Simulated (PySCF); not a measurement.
C₅H₆O₂, SMILES C1[C@@H](OC=1)C(=O)C.

Coordinates come from a PBE-D3(BJ)/def2-SVP optimisation. The structure was generated by enumeration; whether it is a known compound was not checked. One conformer was computed; it need not be the lowest.

Level of theory: PBE-D3(BJ)/def2-SVP run with PySCF.

Frequencies are harmonic and unscaled.

Problem. Estimate the vibrational spectrum. (The exact figures need the calculation; the answer reports its results.)

Solution. 
| mode | ν (cm⁻¹) | IR (km/mol) | moving atoms (share of kinetic energy) |
|---|---|---|---|
| 1 | 66 | 4.7 | C 43 %, O 39 %, H 18 % |
| 2 | 137 | 0.4 | H 95 % |
| 3 | 178 | 0.1 | C 66 %, H 25 %, O 9 % |
| 4 | 215 | 6.0 | C 43 %, O 39 %, H 18 % |
| 5 | 375 | 7.4 | C 51 %, H 30 %, O 19 % |
| 6 | 447 | 2.2 | O 65 %, C 29 % |
| 7 | 526 | 27.9 | C 44 %, H 34 %, O 22 % |
| 8 | 586 | 29.6 | C 51 %, H 32 %, O 17 % |
| 9 | 666 | 37.2 | H 81 %, C 15 % |
| 10 | 799 | 8.7 | C 66 %, H 24 %, O 10 % |
| 11 | 849 | 12.9 | H 64 %, C 35 % |
| 12 | 878 | 31.9 | O 48 %, C 40 %, H 11 % |
| 13 | 907 | 13.6 | H 59 %, C 38 % |
| 14 | 945 | 8.8 | C 62 %, H 24 %, O 14 % |
| 15 | 959 | 4.2 | H 50 %, C 42 %, O 9 % |
| 16 | 979 | 3.3 | H 50 %, C 48 % |
| 17 | 1022 | 63.1 | H 61 %, C 24 %, O 15 % |
| 18 | 1117 | 3.3 | H 68 %, C 21 %, O 11 % |
| 19 | 1125 | 11.6 | C 48 %, H 42 %, O 10 % |
| 20 | 1199 | 40.6 | C 49 %, H 48 % |
| 21 | 1225 | 15.7 | C 58 %, H 40 % |
| 22 | 1266 | 15.9 | C 47 %, H 41 %, O 12 % |
| 23 | 1313 | 66.5 | H 62 %, C 38 % |
| 24 | 1370 | 10.1 | H 95 % |
| 25 | 1388 | 11.7 | H 95 % |
| 26 | 1578 | 13.9 | C 87 %, H 12 % |
| 27 | 1773 | 185.9 | C 62 %, O 36 % |
| 28 | 2981 | 0.2 | H 97 % |
| 29 | 3037 | 5.0 | H 92 % |
| 30 | 3065 | 1.1 | H 91 %, C 9 % |
| 31 | 3113 | 4.4 | H 90 %, C 10 % |
| 32 | 3150 | 4.3 | H 91 %, C 9 % |
| 33 | 3233 | 2.3 | H 90 %, C 10 % |
